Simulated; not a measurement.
The numbers below are computed, except where a source is named.
Cn, 112 electrons, occupied as [Rn] 5f14 6d10 7s2 (a chosen configuration; the ground configuration is not known).

Code: a radial shooting solver on a logarithmic mesh with Libxc functionals. Model: scalar-relativistic Kohn-Sham, PBEsol, spin-polarised, spherical densities, finite nucleus; Fermi nuclear charge, rms radius 6.07 fm (estimated from 0.836 A^(1/3) + 0.57 fm).

Energy parts (eV):
| part | energy |
|---|---|
| total | -1276178.27 |
| kinetic | 1688368.10 |
| electron-nucleus | -3401200.24 |
| Hartree | 454952.82 |
| exchange-correlation | -18298.94 |

Orbitals (lengths in bohr, moments of r in powers of bohr; <r^-3> diverges for s and p1/2; r(90%) holds 90 % of the orbital's charge):
orbital  occ.  eigenvalue (eV)      <r^4>  <r^-3>      <r^2>  r(90%)
1s          2        -192087.0  6.229e-08       -  0.0001407  0.0187
2s          2        -39096.95  7.579e-06       -   0.002045  0.0653
2p          6        -29384.17  9.216e-06  116100   0.002131  0.0685
3s          2        -10470.96  0.0002702       -    0.01332   0.159
3p          6        -7879.901  0.0004017   30550    0.01601   0.176
3d         10        -6304.272  0.0003246    2681    0.01369   0.167
4s          2        -2983.538   0.005044       -    0.05951   0.328
4p          6        -2145.186   0.008216    8866    0.07546   0.371
4d         10        -1545.908    0.01001   733.7    0.08143   0.392
4f         14        -989.3023   0.009100   172.2    0.07362   0.384
5s          2        -768.7961    0.07294       -     0.2295   0.637
5p          6        -489.6719     0.1339    2534     0.3087   0.742
5d         10        -271.6939     0.2304   184.9     0.3969   0.852
5f         14         -72.5229     0.5750   31.41     0.5856    1.07
6s          2        -135.7464      1.284       -     0.9572    1.30
6p          6         -61.2093      3.390   501.3      1.524    1.66
6d         10          -8.1249      24.18   19.45      3.605    2.69
7s          2          -9.3184      74.82       -      6.839    3.61

The highest occupied level is 6d at -8.125 eV. Summed over all electrons, <r^2> = 77.96 bohr^2, which gives a Langevin (diamagnetic) susceptibility term of -61.7 x 10^-6 cm^3/mol.

The calculation behind this took 0.39 s of wall time on one thread (processor not recorded).
